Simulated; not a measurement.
Results of a calculation; reference values are marked as such.
Species: Pa87+. Configuration: [He] 2s2.

Level of theory: Dirac Kohn-Sham, relativistic LDA (MacDonald-Vosko exchange, VWN5 correlation), spin-unpolarised, spherical densities, finite nucleus; Fermi nuclear charge, rms radius 5.6995 fm (a radial shooting solver on a logarithmic mesh with Libxc functionals).

Energy parts (hartree):
part                       energy
total                 -11686.8378
kinetic                15611.7377
electron-nucleus      -27519.9150
Hartree                  266.9155
exchange-correlation     -45.5759

Orbitals (lengths in bohr, moments of r in powers of bohr):
orbital,occ.,eigenvalue (hartree),<r>
1s1/2,2,-4560.256,0.01390
2s1/2,2,-1150.923,0.05559

The highest occupied level is 2s1/2 at -31318 eV. Summed over all electrons, <r^2> = 0.007978 bohr^2, which gives a Langevin (diamagnetic) susceptibility term of -0.00632 x 10^-6 cm^3/mol. For comparison, the ionisation energy in NIST's Atomic Spectra Database is 31520 eV (theoretical). In exact Kohn-Sham theory the highest level is minus the ionisation energy, but local and semilocal functionals leave it too shallow, through self-interaction and a potential that decays too fast; potentials with the right tail come closer.

The run behind this took 0.01 s on one thread (processor not recorded).
